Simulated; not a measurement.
Input:

Input:
```yaml
crystal:
  periodic: [false, false, false]
  atoms:
    - {symbol: C, position_ang: [-0.00000000, -0.00000000, -1.94831721]}
    - {symbol: C, position_ang: [-0.00000000, -0.00000000, -0.64335194]}
    - {symbol: C, position_ang: [0.00000000, 0.00000000, 0.64335194]}
    - {symbol: C, position_ang: [0.00000000, 0.00000000, 1.94831721]}
basis:
  gaussian:
    orbitals: def2-SVP
hamiltonian:
  xc: {name: PBE0}
magnetization: {spin_polarized: true, initial_magnetization: 2}
```

Question: Predict the final energy.

Answer: -151.77592 Eh (PBE0/def2-SVP). The basis has 56 functions.
